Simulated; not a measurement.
The numbers below are computed, except where a source is named.
Q: Mean orbital radii <r> (bohr) of the nobelium ion No2+, [Rn] 5f14, of relativity; Dirac values are averaged over j with weights 2j + 1. Spin-unpolarised spherical Kohn-Sham, LDA (Slater exchange, Perdew-Wang correlation), point nucleus unless stated (finite: rms radius 5.8989 fm), a radial shooting solver on a logarithmic mesh with Libxc functionals. A level marked "c x" has the speed of light scaled by that factor and shares open shells by 2j + 1; other Dirac levels either fill j = l - 1/2 first or share by 2j + 1.

shell  non-rel.
3p       0.1443
3d       0.1245
4s       0.3199
4p       0.3176
4d       0.3102
4f       0.2906
5s       0.6426
5p       0.6640
5d       0.7212
6s        1.481
6p        1.675
5f       0.9697

Give the values at the level "Dirac, low j first".

A: 
shell  Dirac, low j first  change of magnitude (%)
3p                 0.1308                    -9.36
3d                 0.1216                    -2.30
4s                 0.2697                   -15.68
4p                 0.2930                    -7.73
4d                 0.3060                    -1.35
4f                 0.2952                    +1.58
5s                 0.5450                   -15.18
5p                 0.6161                    -7.22
5d                 0.7177                    -0.49
6s                  1.206                   -18.57
6p                  1.538                    -8.18
5f                  1.055                    +8.81

Of two timed runs behind this, the shorter took 0.22 s of wall time and the longer 0.32 s, on one thread (processor not recorded).
